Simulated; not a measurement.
Pa3+, configuration [Rn] 5f2.

All-electron calculation, non-relativistic Kohn-Sham, revTPSS, spin-polarised, spherical densities, point nucleus; open shells are filled with parallel spins first (spin-orbit coupling, left out, can overturn this in heavy ions); meta-GGA in the generalised Kohn-Sham scheme; relativity is left out, which matters for an element this heavy. Program: a radial shooting solver on a logarithmic mesh with Libxc functionals.

Energy parts (hartree):
total: -25007.6002
kinetic: 25002.4914
electron-nucleus: -59256.4996
Hartree: 9670.9393
exchange-correlation: -424.5313

Orbitals (lengths in bohr, moments of r in powers of bohr; <r^-3> diverges for s and p1/2):
1s down: occ. 1; eigenvalue (hartree) -3611.230; <1/r> 90.46
1s up: occ. 1; eigenvalue (hartree) -3611.230; <1/r> 90.46
2s up: occ. 1; eigenvalue (hartree) -625.1848; <1/r> 21.43
2s down: occ. 1; eigenvalue (hartree) -625.1845; <1/r> 21.43
2p up: occ. 3; eigenvalue (hartree) -604.3588; <r^-3> 27150; <1/r> 21.47
2p down: occ. 3; eigenvalue (hartree) -604.3586; <r^-3> 27150; <1/r> 21.47
3s up: occ. 1; eigenvalue (hartree) -157.4253; <1/r> 8.430
3s down: occ. 1; eigenvalue (hartree) -157.4168; <1/r> 8.430
3p up: occ. 3; eigenvalue (hartree) -147.3262; <r^-3> 6127; <1/r> 8.391
3p down: occ. 3; eigenvalue (hartree) -147.3184; <r^-3> 6128; <1/r> 8.391
3d up: occ. 5; eigenvalue (hartree) -128.5980; <r^-3> 1114; <1/r> 8.340
3d down: occ. 5; eigenvalue (hartree) -128.5922; <r^-3> 1114; <1/r> 8.340
4s up: occ. 1; eigenvalue (hartree) -39.98974; <1/r> 3.806
4s down: occ. 1; eigenvalue (hartree) -39.98693; <1/r> 3.806
4p up: occ. 3; eigenvalue (hartree) -35.35571; <r^-3> 1569; <1/r> 3.727
4p down: occ. 3; eigenvalue (hartree) -35.35246; <r^-3> 1568; <1/r> 3.727
4d up: occ. 5; eigenvalue (hartree) -26.76661; <r^-3> 261.0; <1/r> 3.574
4d down: occ. 5; eigenvalue (hartree) -26.76215; <r^-3> 261.0; <1/r> 3.574
4f up: occ. 7; eigenvalue (hartree) -14.90343; <r^-3> 66.38; <1/r> 3.331
4f down: occ. 7; eigenvalue (hartree) -14.89578; <r^-3> 66.38; <1/r> 3.331
5s up: occ. 1; eigenvalue (hartree) -9.31957; <1/r> 1.749
5s down: occ. 1; eigenvalue (hartree) -9.29072; <1/r> 1.752
5p up: occ. 3; eigenvalue (hartree) -7.55272; <r^-3> 363.7; <1/r> 1.659
5p down: occ. 3; eigenvalue (hartree) -7.51928; <r^-3> 365.4; <1/r> 1.663
5d up: occ. 5; eigenvalue (hartree) -4.48884; <r^-3> 49.96; <1/r> 1.458
5d down: occ. 5; eigenvalue (hartree) -4.44538; <r^-3> 50.31; <1/r> 1.462
6s up: occ. 1; eigenvalue (hartree) -2.09439; <1/r> 0.7552
6s down: occ. 1; eigenvalue (hartree) -2.05780; <1/r> 0.7483
6p up: occ. 3; eigenvalue (hartree) -1.59139; <r^-3> 61.81; <1/r> 0.6776
6p down: occ. 3; eigenvalue (hartree) -1.56105; <r^-3> 59.93; <1/r> 0.6703
5f up: occ. 2; eigenvalue (hartree) -1.11679; <r^-3> 6.169; <1/r> 0.9836
5f down: occ. 0; eigenvalue (hartree) -1.06525; <r^-3> 6.126; <1/r> 0.9780

The highest occupied level is 5f up at -30.390 eV. Virial ratio -V/T = 2.00020. For comparison, the ionisation energy in NIST's Atomic Spectra Database is 30.9 eV (semi-empirical). In exact Kohn-Sham theory the highest level is minus the ionisation energy, but local and semilocal functionals leave it too shallow, through self-interaction and a potential that decays too fast; potentials with the right tail come closer. The density falls to 0.001 e/bohr^3 at r = 3.68 bohr. The spin density at the nucleus is 0.270 e/bohr^3 (1s 0.002, 2s -0.066, 3s -0.329, 4s 0.165, 5s -1.471, 6s 1.970).

The calculation behind this took 0.25 s on one thread of Arm Neoverse V2. The host was shared, so the time is rough.
